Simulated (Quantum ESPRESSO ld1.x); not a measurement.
The numbers below are computed, except where a source is named.
The radon ion Rn3+, configuration [Hg] 6p3 (the NIST ground configuration). Level of theory: scalar-relativistic Kohn-Sham, LDA (Slater exchange, Perdew-Wang correlation), spin-polarised, spherical densities, point nucleus; open shells are filled with parallel spins first (ld1.x of Quantum ESPRESSO 7.5).

Unscreened Slater integrals over Kohn-Sham orbitals (hartree). They are taken over the spin-up orbitals.

integral      value
F0(6p,6p)   0.41817
F2(6p,6p)   0.23081
F0(6p,6s)   0.45384
G1(6p,6s)   0.28714
F0(6p,5d)   0.50740
F2(6p,5d)   0.17091
G1(6p,5d)  0.058944
G3(6p,5d)  0.053516
F0(6p,5p)   0.52095
F2(6p,5p)   0.13960
G0(6p,5p)  0.024505
G2(6p,5p)  0.033544
F0(6s,6s)   0.50625
F0(6s,5d)   0.59462
G2(6s,5d)   0.11551
F0(6s,5p)   0.61597
G1(6s,5p)  0.051947
F0(5d,5d)   0.83917
F2(5d,5d)   0.44292
F4(5d,5d)   0.29886
F0(5d,5p)   0.91892
F2(5d,5p)   0.47339
G1(5d,5p)   0.58430
G3(5d,5p)   0.36610
F0(5p,5p)    1.0323
F2(5p,5p)   0.55697

Derived for the open shells (J is the average intra-shell exchange parameter used in DFT+U). 6p: J = F2/5 = 0.04616 hartree.

Time and hardware: the run behind this needed 0.89 s of wall time on one thread (processor not recorded).
